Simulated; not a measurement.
Program: an electronic-structure code. Geometries: PBE0-D4/def2-TZVP. ΔE: electronic, gas phase. CCSD(T)/CBS adds triple-zeta CCSD(T) − MP2 to the extrapolated MP2 energy (def2 sets, frozen cores). This one scheme is used for every species. Functionals use def2-TZVPP. def2 core potentials past Kr. For Mo outer-core shells are correlated without core-valence functions, which leaves a few kJ/mol of doubt a bond. Each species was taken in one conformer, which may not be the lowest.

Consider the ligand exchange at a Mo–O bond: `C[O][Mo](=[O])(=[O])[OH]` + NH₃ → `[NH2][Mo](=[O])(=[O])[OH]` + CH₃OH.

`C[O][Mo](=[O])(=[O])[OH]`:

Cartesian coordinates in Å:
```
C 1.743 0.222 -0.597
O 0.738 -0.090 0.340
Mo -1.071 -0.454 0.255
O -1.493 -0.694 -1.352
O -1.400 -1.847 1.133
O -2.050 0.992 0.939
H 2.088 1.244 -0.424
H 1.368 0.136 -1.621
H 2.580 -0.467 -0.459
H -2.502 0.959 1.786
```

NH₃:

```xyz
4

N    -0.271   -0.034   -0.069
H     0.347   -0.448   -0.756
H    -0.021    0.945    0.003
H    -0.054   -0.463    0.822
```

`[NH2][Mo](=[O])(=[O])[OH]`:

Cartesian coordinates in Å:
```
N -0.504 1.334 -0.050
Mo -0.127 -0.527 0.255
O -1.579 -1.369 0.209
O 0.626 -0.664 1.750
O 0.996 -1.199 -1.094
H -0.014 2.086 0.411
H -1.336 1.662 -0.519
H 1.939 -1.322 -0.961
```

CH₃OH:

Z-matrix (Å, degrees):
```
C
O 1 1.409
H 1 1.097 2 112.4
H 1 1.090 2 107.0 3 -118.5
H 1 1.097 2 112.4 3 123.0
H 2 0.959 1 108.5 3 -61.6
```

Q: Is it downhill or uphill in electronic energy at CCSD(T)/CBS, and by how much? (An estimate is asked.)

A: Computed: Uphill: ΔE = +39.2 kJ/mol.

Q: What do these levels give: r2SCANh-D4, r2SCANh, r2SCAN0, HF/def2-SVP, CCSD/def2-SVP, CCSD/def2-TZVPP? (Estimate.)

A: Computed: r2SCANh-D4 43.0, r2SCANh 42.3, r2SCAN0 39.5, HF/def2-SVP 37.1, CCSD/def2-SVP 41.1, CCSD/def2-TZVPP 37.6 kJ/mol.

Q: What do rigid-rotor, harmonic-oscillator terms from PBE0-D4/def2-TZVP frequencies (298.15 K, 1 bar) make of the CCSD(T)/CBS value? (Best estimate.)

A: Computed: ΔZPE = +1.1 kJ/mol, ΔH = +37.7 kJ/mol, ΔS = 3 J/(mol·K), ΔG = +36.9 kJ/mol. Modes under 50 cm⁻¹ make the entropy rough.

Largest T1 diagnostic among the species: 0.025, so the coupled-cluster value is less sure than usual.

Leaving LDA and LC-ωPBE aside and taking each functional with its dispersion term where it has one, the values, not all of them listed here, spread over 9.5 kJ/mol, from HSE06-D4 to B97M-V. From BLYP to BHLYP (50 % exact exchange), in def2-TZVPP and without D4, ΔE moves by −5.1 kJ/mol.

Wall times of runs on species here (4 to 10 atoms): PBE0-D4/def2-TZVPP single point (4 runs), 0.46 to 3.2 s each on 2 to 4 threads; HSE06-D4/def2-TZVPP single point, 2.4 s on 4 threads; r2SCANh-D4/def2-TZVPP single point (4 runs), 1.2 to 4.9 s each on 2 to 4 threads; B97M-V/def2-TZVPP single point (4 runs), 1.2 to 12 s each on 2 to 4 threads; PBE0-D4/def2-TZVP relaxation (4 runs), 2.4 to 48 s each on 2 to 4 threads; CCSD(T)/def2-TZVPP single point (4 runs), 1.6 s to 7.8 min each on 2 to 4 threads. They ran on AMD EPYC 7R13 or Arm Neoverse V2 (where recorded). Some hosts were shared, so the times are rough. The program was a development build.
